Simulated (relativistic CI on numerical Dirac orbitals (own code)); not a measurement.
Inner-shell lines of Th66+

Method of calculation: Dirac-Coulomb-Breit CI, orbitals from a KLI potential per configuration, model QED, valence Slater integrals scaled by 0.9 (own radial code, finite nucleus).

CI space (outside the closed core 1s2 2s2 3s2 3p6): 2p6 3d6, 2p5 3d7, 2p5 3d6 4s. Levels of other configurations are missing.

The table holds the strongest lines. The upper levels have an inner-shell vacancy. Auger decay, open to those above the ionisation limit, is not computed, and radiative decays to configurations outside the model are missing too. Absolute energies can be off by a few tenths of a per cent, and at this charge the scaling can make term splittings too narrow, so close lines can change order. LS names give the leading component, which can be well under half, for lower levels too. Brackets number the levels in order of energy.

```csv
λ (Å),Upper,Lower,A (s⁻¹),gA (s⁻¹)
0.93247,2p5 3d7 3G°_5 [55],2p6 3d6 3G_5 [8],2.15e+15,2.36e+16
0.932059,2p5 3d7 3H°_6 [59],2p6 3d6 3H_6 [7],3.05e+15,3.96e+16
0.931699,2p5 3d7 3D°_3 [56],2p6 3d6 5D_3 [5],3.12e+15,2.18e+16
0.931562,2p5 3d7 3F°_4 [42],2p6 3d6 3F_4 [1],4.73e+15,4.26e+16
0.931409,2p5 3d7 1G°_4 [74],2p6 3d6 1G_4 [12],2.42e+15,2.18e+16
0.931228,2p5 3d7 3F°_3 [104],2p6 3d6 1G_4 [31],3.49e+15,2.44e+16
0.930757,2p5 3d7 1H°_5 [94],2p6 3d6 1I_6 [21],4.66e+15,5.13e+16
0.930667,2p5 3d7 3D°_3 [101],2p6 3d6 3F_4 [27],4.33e+15,3.03e+16
0.930646,2p5 3d7 3D°_3 [44],2p6 3d6 3F_4 [1],5.19e+15,3.63e+16
0.930618,2p5 3d7 3G°_4 [93],2p6 3d6 3H_5 [20],4.10e+15,3.69e+16
0.930376,2p5 3d7 3F°_4 [70],2p6 3d6 3G_5 [8],4.58e+15,4.12e+16
0.930323,2p5 3d7 3G°_5 [69],2p6 3d6 3H_6 [7],4.53e+15,4.99e+16
0.930219,2p5 3d7 3G°_3 [65],2p6 3d6 5D_4 [4],4.75e+15,3.32e+16
0.930142,2p5 3d7 3G°_3 [95],2p6 3d6 3H_4 [18],2.87e+15,2.01e+16
0.749491,2p5 3d7 3F°_3 [344],2p6 3d6 1G_4 [12],3.03e+15,2.12e+16
0.749315,2p5 3d7 3G°_5 [330],2p6 3d6 3H_6 [7],3.06e+15,3.36e+16
0.749181,2p5 3d7 3I°_6 [354],2p6 3d6 1I_6 [21],1.98e+15,2.57e+16
0.748772,2p5 3d7 3H°_4 [355],2p6 3d6 3H_4 [18],2.28e+15,2.06e+16
0.748511,2p5 3d7 1G°_4 [372],2p6 3d6 1G_4 [31],3.92e+15,3.53e+16
0.748404,2p5 3d7 3G°_5 [359],2p6 3d6 1I_6 [21],2.78e+15,3.06e+16
```

The run behind this took 1.4 s of wall time on one thread (processor not recorded).
